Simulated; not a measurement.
Results at the PBE0-D4/def2-TZVP geometry: HOMO energy (B3LYP/def2-TZVPP) -7.15 eV; HOMO energy (PBE0/def2-TZVPP) -7.34 eV; HOMO–LUMO gap (PBE/def2-TZVPP) 3.25 eV.

Each molecule was computed in one conformer, which needn't be the lowest.

Task: Which molecule gave them?
A. `[SiH3][CH2][GaH][SH]`
B. `Cl[SiH]1N[SiH2]1`
C. `SB1N=CO1`
D. `F[CH2][Al]([SiH3])[SiH3]`

Result: D. The others give `Cl[SiH]1N[SiH2]1`: -7.09, -7.29, 4.64; `SB1N=CO1`: -8.11, -8.37, 4.10; `[SiH3][CH2][GaH][SH]`: -7.35, -7.60, 4.41.

B3LYP here is the variant with VWN-RPA as its local correlation; programs differ in this.

Wall times of runs on species here: PBE0-D4/def2-TZVP vibrational analysis (2 runs), 1.8 min each. They ran on 2 threads of Arm Neoverse V1 or Arm Neoverse V2. Shared hosts; development build.
